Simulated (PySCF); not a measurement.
This PySCF input asks for the NMR shieldings of `InChI=1S/C4H10BCl2.Ga.2H/c1-4(2)3-5(6)7;;;/h4-5H,3H2,1-2H3;;;/q-1;+1;;`; the geometry comes from GFN2-xTB.

```python
import basis_set_exchange as bse
import numpy as np
from pyscf import gto, dft
from pyscf.prop import nmr

atoms = """
C    -2.513316   -0.807974    0.034212
C    -0.991311   -0.674107    0.092801
C    -0.597807    0.087755    1.356675
C    -0.481866    0.007143   -1.189214
B     1.104849    0.114183   -1.451039
Cl    1.916587    1.527235   -0.441832
Ga    3.186592   -0.005928    0.624845
Cl    2.052293   -1.383097   -0.763343
H    -2.886216   -1.327928    0.914036
H    -2.979051    0.174425   -0.006765
H    -2.817417   -1.367926   -0.847156
H    -0.565623   -1.682796    0.145311
H    -1.083486   -0.353454    2.224975
H    -0.906186    1.129344    1.285205
H     0.481996    0.051761    1.529454
H    -0.918359   -0.536284   -2.032033
H    -0.915272    1.010236   -1.232913
H     1.418199    0.268176   -2.577339
H     4.680089    0.101389    0.213472
H     2.810157   -0.205498    2.117611
"""
names = dict.fromkeys(["C", "B", "Cl", "Ga", "H"], "pcSseg-1")
basis = {el: gto.basis.parse(bse.get_basis(n, elements=[el], fmt="nwchem")) for el, n in names.items()}
mol = gto.M(atom=atoms, basis=basis, charge=0, verbose=0)
mf = dft.RKS(mol, xc="PBE0")
mf.grids.level = 2
mf.grids.alignment = dft.numint.BLKSIZE   # the property module wants whole blocks of grid points
mf.conv_tol = 1e-9
mf.kernel()

calc = nmr.RKS(mf)   # GIAO
C = mf.mo_coeff
Co = C[:, mf.mo_occ > 0]
resp = mf.gen_response(singlet=True, hermi=2)
def vind(x):   # induced exchange potential for any number of trial vectors
    d = np.einsum("pi,xij,qj->xpq", C, 2 * x.reshape(-1, C.shape[1], Co.shape[1]), Co, optimize=True)
    return np.einsum("xpq,pi,qj->xij", resp(d - d.transpose(0, 2, 1)), C, Co, optimize=True).ravel()
mo1, _ = nmr.rhf.solve_mo1(calc, with_cphf=vind)
sigma = calc.kernel(mo1)
for i, s in enumerate(sigma):   # ppm
    w = np.linalg.eigvalsh((s + s.T) / 2)
    print("%2d %-2s iso %8.1f  s11 %8.1f  s22 %8.1f  s33 %8.1f" % (i, mol.atom_pure_symbol(i), w.mean(), *w))
```

Question: Give the expected output.

Answer: 
```
 0 C  iso    157.2  s11    133.7  s22    150.2  s33    187.8
 1 C  iso    156.9  s11    152.0  s22    157.5  s33    161.1
 2 C  iso    160.2  s11    149.9  s22    151.6  s33    179.2
 3 C  iso    149.6  s11    139.5  s22    147.4  s33    161.8
 4 B  iso     93.0  s11     74.3  s22    100.5  s33    104.3
 5 Cl iso    914.3  s11    712.5  s22    984.6  s33   1045.7
 6 Ga iso   1428.2  s11   1232.2  s22   1333.3  s33   1719.0
 7 Cl iso    940.8  s11    740.1  s22   1018.1  s33   1064.2
 8 H  iso     30.5  s11     25.9  s22     27.9  s33     37.7
 9 H  iso     30.8  s11     27.4  s22     28.8  s33     36.3
10 H  iso     30.6  s11     26.0  s22     28.2  s33     37.6
11 H  iso     29.8  s11     24.7  s22     31.0  s33     33.5
12 H  iso     30.5  s11     25.9  s22     28.5  s33     37.2
13 H  iso     30.9  s11     27.6  s22     29.7  s33     35.5
14 H  iso     29.5  s11     23.2  s22     29.1  s33     36.3
15 H  iso     30.5  s11     25.2  s22     30.0  s33     36.3
16 H  iso     31.3  s11     27.8  s22     30.8  s33     35.3
17 H  iso     27.2  s11     25.4  s22     26.0  s33     30.3
18 H  iso     26.2  s11     20.0  s22     20.5  s33     38.2
19 H  iso     26.1  s11     19.2  s22     22.5  s33     36.6
```

These numbers come from an equivalent density-fitted implementation of the same equations, which agrees with the script to about 0.01 ppm for H and up to a few tenths of a ppm for heavy atoms, so last digits may differ.

Relativistic effects, spin–orbit coupling among them, are left out; they matter for Ga and for the light atoms bonded to it.

Size and cost of the density-fitted run: 234 basis functions, 2.1 min wall time on 1 thread of an Arm Neoverse N1, shared host; peak memory 1.1 GiB.
